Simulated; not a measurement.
Computed order of ionisation of bohrium. At each step one electron was removed from each of the four highest sub-shells of the ion before, moves of one valence electron (up to charge 6) and the configuration listed by NIST were tried, and the lowest configuration was kept. Level of theory: Dirac Kohn-Sham, BLYP, spin-unpolarised, spherical densities, finite nucleus; Fermi nuclear charge, rms radius of each element as measured or else 0.836 A^(1/3) + 0.57 fm (a radial shooting solver on a logarithmic mesh with Libxc functionals). Sub-shells are occupied by j as written (lower j first in brackets).

[
 {"species": "Bh14+", "lowest configuration found": "[Hg] 5f(5/2: 6, 7/2: 5) 6p(1/2: 2, 3/2: 0)", "NIST configuration": "differs (not computed)", "margin to the next tried (eV)": "4.859", "IE (eV)": "288.41", "NIST IE (eV)": "318", "kind": "theory"},
 {"species": "Bh15+", "lowest configuration found": "[Hg] 5f(5/2: 6, 7/2: 4) 6p(1/2: 2, 3/2: 0)", "NIST configuration": "differs (not computed)", "margin to the next tried (eV)": "5.024", "IE (eV)": "316.23", "NIST IE (eV)": "337", "kind": "theory"},
 {"species": "Bh16+", "lowest configuration found": "[Hg] 5f(5/2: 6, 7/2: 3) 6p(1/2: 2, 3/2: 0)", "NIST configuration": "differs (not computed)", "margin to the next tried (eV)": "5.191", "IE (eV)": "344.73", "NIST IE (eV)": "374", "kind": "theory"},
 {"species": "Bh17+", "lowest configuration found": "[Hg] 5f(5/2: 6, 7/2: 2) 6p(1/2: 2, 3/2: 0)", "NIST configuration": "-", "margin to the next tried (eV)": "5.361", "IE (eV)": "373.87", "NIST IE (eV)": "-", "kind": ""},
 {"species": "Bh18+", "lowest configuration found": "[Hg] 5f(5/2: 6, 7/2: 1) 6p(1/2: 2, 3/2: 0)", "NIST configuration": "-", "margin to the next tried (eV)": "2.173", "IE (eV)": "401.51", "NIST IE (eV)": "-", "kind": ""},
 {"species": "Bh19+", "lowest configuration found": "[Hg] 5f(5/2: 6, 7/2: 1) 6p(1/2: 1, 3/2: 0)", "NIST configuration": "-", "margin to the next tried (eV)": "2.121", "IE (eV)": "424.83", "NIST IE (eV)": "-", "kind": ""},
 {"species": "Bh20+", "lowest configuration found": "[Hg] 5f(5/2: 6, 7/2: 1)", "NIST configuration": "-", "margin to the next tried (eV)": "4.731", "IE (eV)": "455.82", "NIST IE (eV)": "-", "kind": ""},
 {"species": "Bh21+", "lowest configuration found": "[Hg] 5f(5/2: 6, 7/2: 0)", "NIST configuration": "-", "margin to the next tried (eV)": "5.891", "IE (eV)": "493.14", "NIST IE (eV)": "-", "kind": ""},
 {"species": "Bh22+", "lowest configuration found": "[Hg] 5f(5/2: 5, 7/2: 0)", "NIST configuration": "-", "margin to the next tried (eV)": "21.658", "IE (eV)": "525.34", "NIST IE (eV)": "-", "kind": ""},
 {"species": "Bh23+", "lowest configuration found": "[Hg] 5f(5/2: 4, 7/2: 0)", "NIST configuration": "-", "margin to the next tried (eV)": "17.186", "IE (eV)": "558.11", "NIST IE (eV)": "-", "kind": ""},
 {"species": "Bh24+", "lowest configuration found": "[Hg] 5f(5/2: 3, 7/2: 0)", "NIST configuration": "-", "margin to the next tried (eV)": "12.552", "IE (eV)": "591.45", "NIST IE (eV)": "-", "kind": ""},
 {"species": "Bh25+", "lowest configuration found": "[Hg] 5f(5/2: 2, 7/2: 0)", "NIST configuration": "-", "margin to the next tried (eV)": "7.759", "IE (eV)": "625.34", "NIST IE (eV)": "-", "kind": ""},
 {"species": "Bh26+", "lowest configuration found": "[Hg] 5f(5/2: 1, 7/2: 0)", "NIST configuration": "-", "margin to the next tried (eV)": "2.808", "IE (eV)": "657.48", "NIST IE (eV)": "-", "kind": ""},
 {"species": "Bh27+", "lowest configuration found": "[Xe] 4f14 5d10 5f(5/2: 1, 7/2: 0) 6s1", "NIST configuration": "-", "margin to the next tried (eV)": "2.297", "IE (eV)": "683.95", "NIST IE (eV)": "-", "kind": ""}
]

Reference values: NIST Atomic Spectra Database (exp. = measured, semi-emp. = semi-empirical, theory = theoretical value adopted there). Spin polarisation and multiplet splitting are left out, so open shells lie too high by an amount that depends on their filling.

Beside tabulated values, note that spin-unpolarised runs miss the spin-polarisation part of the exchange energy of open shells.

Run times: 15 timed runs behind this needed 0.12 to 0.2 s of wall time each (median 0.14 s), on one thread (processor not recorded).
